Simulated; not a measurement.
Two isomers of CH6GeOSi: A = `C1[O][GeH2][SiH2]1`, B = `O[SiH]1[CH2][GeH2]1`.

Gas-phase electronic energies from the program, PBE0-D4/def2-TZVP geometries. CCSD(T)/CBS adds triple-zeta CCSD(T) − MP2 to the extrapolated MP2 energy (def2 sets, frozen cores). Functionals use def2-TZVPP. For Ge outer-core shells are correlated without core-valence functions, which leaves a few kJ/mol of doubt a bond. Scalar relativity is left out up to krypton. One conformer a species, not always the lowest.

A:

```xyz
10

C     0.6016   -0.3524   -1.0617
O    -0.8132   -0.5826   -1.0465
Ge   -1.3987    0.0020    0.5752
Si    0.9279    0.4452    0.6528
H     1.1378   -1.2982   -1.2022
H     0.8685    0.3041   -1.8980
H    -2.0459   -1.1596    1.3564
H    -2.4495    1.1150    0.3885
H     1.3909    1.8591    0.6437
H     1.7806   -0.3327    1.5917
```

B:

Z-matrix (Å, degrees):
```
Si
C 1 1.847
Ge 1 2.299 2 57.6
O 1 1.643 2 115.6 3 -114.6
H 1 1.485 2 116.9 3 108.5
H 2 1.088 1 117.3 3 106.5
H 2 1.087 1 119.6 3 -112.6
H 3 1.531 1 123.5 2 -91.1
H 3 1.532 1 123.3 2 95.3
H 4 0.958 1 117.6 2 149.3
```

**Question.** Which is lower in electronic energy at CCSD(T)/CBS, and by how much? (Best estimate.)

**Answer.** Computed: B, by 20.9 kcal/mol.

**Question.** Give E(B) − E(A) in kcal/mol with B2PLYP, CCSD(T)/def2-SVP, PBE-D4, BLYP-D4, LDA (SPW92), CCSD(T)/def2-TZVPP, r2SCAN-D4. (Estimate.)

**Answer.** The calculation gave: B2PLYP -19.3, CCSD(T)/def2-SVP -12.9, PBE-D4 -18.4, BLYP-D4 -17.3, LDA (SPW92) -19.9, CCSD(T)/def2-TZVPP -19.4, r2SCAN-D4 -20.8. None reverses the order clearly.

**Question.** Does the order hold for the free energy at 298.15 K (harmonic terms from PBE0-D4)? (An estimate is asked.)

**Answer.** Computed: Yes: G(B) − G(A) = -20.8 kcal/mol, for one conformer each. Modes under 60 cm⁻¹, often nearly free rotors, make the harmonic entropy too high.

Largest T1 diagnostic: 0.013.

At CCSD(T), def2-SVP lies +8.1 kcal/mol from the extrapolated value and def2-TZVPP +1.5 kcal/mol. In def2-TZVPP, CCSD(T) changes the Hartree–Fock value by −2.6 kcal/mol (the triples alone add −0.1 kcal/mol) and MP2 changes it by −4.8 kcal/mol.

Wall-clock times of runs on species here (10 atoms): BLYP-D4/def2-TZVPP single point (2 runs), 1.1 to 2.1 s each; PBE-D4/def2-TZVPP single point (2 runs), 1.3 to 2.5 s each; r2SCAN-D4/def2-TZVPP single point (2 runs), 2.1 to 4.8 s each; CCSD(T)/def2-SVP single point (2 runs), 3.1 to 6 s each; CCSD(T)/def2-TZVPP single point (2 runs), 32 s to 2.3 min each; PBE0-D4/def2-TZVP vibrational analysis (2 runs), 73 s to 2.2 min each. They ran on 4 threads of Arm Neoverse V1 or Intel Xeon 6975P-C. The hosts were shared with other jobs. The program was a development build.
